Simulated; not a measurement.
Total energies of CH8Al2OSi.

```xyz
13

Al   -0.1300   -2.1740   -0.7377
O     0.2084   -0.8102    0.2613
C     0.5380    0.6142   -0.1661
Al    1.1427    0.1389    1.6334
Si   -1.0127    1.5686   -0.5273
H    -0.0902   -1.9358   -2.2927
H    -0.4114   -3.5063    0.0492
H     1.2609    0.5814   -0.9823
H     2.6073   -0.4565    1.7839
H     0.2172    0.4825    2.8726
H    -1.8432    1.7081    0.6972
H    -1.8527    0.8760   -1.5543
H    -0.6344    2.9131   -1.0371
```

The species carries charge 0 and has multiplicity 1. The bonds changed during the relaxation, so this is another structure than the one it started from. Geometry: relaxed with PBE0-D4/def2-TZVP. It is one conformer, not always the lowest. Basis def2-TZVPP, the Gaussian-basis code of the program.

RPA on PBE orbitals: Hartree–Fock energy of these orbitals -890.17302 Eh, correlation -1.25582 Eh (frozen core).

```json
{"functional": "PBE", "kind": "GGA", "energy without D4 (Eh)": "-891.99031", "D4 term (kJ/mol)": "-32.0"}
{"functional": "revPBE", "kind": "GGA", "energy without D4 (Eh)": "-892.35564", "D4 term (kJ/mol)": "-85.4"}
{"functional": "BLYP", "kind": "GGA", "energy without D4 (Eh)": "-892.52916", "D4 term (kJ/mol)": "-68.2"}
{"functional": "B3LYP", "kind": "global hybrid, 20 %", "energy without D4 (Eh)": "-892.64855", "D4 term (kJ/mol)": "-51.8"}
{"functional": "r2SCANh", "kind": "meta-GGA hybrid, 10 %", "energy without D4 (Eh)": "-892.41331", "D4 term (kJ/mol)": "-8.6"}
{"functional": "HSE06 (plane-wave form)", "kind": "screened hybrid", "energy without D4 (Eh)": "-892.05249", "D4 term (kJ/mol)": "-25.9"}
{"functional": "CAM-B3LYP", "kind": "range-separated hybrid", "energy without D4 (Eh)": "-892.54156", "D4 term (kJ/mol)": "-28.4"}
{"functional": "ωB97X-V", "kind": "range-separated hybrid GGA with VV10", "energy without D4 (Eh)": "-892.41297", "D4 term (kJ/mol)": "–"}
{"functional": "ωB97M-V", "kind": "range-separated hybrid meta-GGA with VV10", "energy without D4 (Eh)": "-892.45994", "D4 term (kJ/mol)": "–"}
{"functional": "PBE-QIDH", "kind": "double hybrid", "energy without D4 (Eh)": "-891.80504", "D4 term (kJ/mol)": "–"}
```

Question: Give the same for LDA (SPW92), r2SCAN, B97M-V, PBE0, r2SCAN0, BHLYP, LC-ωPBE, B2PLYP. (Estimate.)

Answer: The calculation gave: 
```tsv
functional	kind	energy without D4 (Eh)	D4 term (kJ/mol)
LDA (SPW92)	LDA	-888.33740	–
r2SCAN	meta-GGA	-892.42501	-7.9
B97M-V	meta-GGA with VV10	-892.37292	–
PBE0	global hybrid, 25 % exact exchange	-892.07791	-27.5
r2SCAN0	meta-GGA hybrid, 25 %	-892.39704	-9.5
BHLYP	global hybrid, 50 %	-892.51386	-43.4
LC-ωPBE	long-range corrected hybrid	-892.24423	–
B2PLYP	double hybrid	-892.12690	–
```

B3LYP takes the VWN-RPA correlation (the form of Gaussian; ORCA's B3LYP/G). HSE06 is the plane-wave form, built on full-range PBE exchange. The double hybrids freeze the cores in their second-order part.

LC-ωPBE has ω = 0.4 bohr⁻¹.

Wall-clock times of runs on this molecule (13 atoms): PBE0-D4/def2-TZVPP single point, 3.6 s; LC-wPBE/def2-TZVPP single point, 3.6 s; wB97X-V/def2-TZVPP single point, 10 s; wB97M-V/def2-TZVPP single point, 13 s; PBE0-D4/def2-TZVP relaxation, 50 s; PBE0-D4/def2-TZVP vibrational analysis, 3.3 min. They ran on 4 threads of Arm Neoverse V2 (where recorded). Some hosts were shared, and the program was a development build.
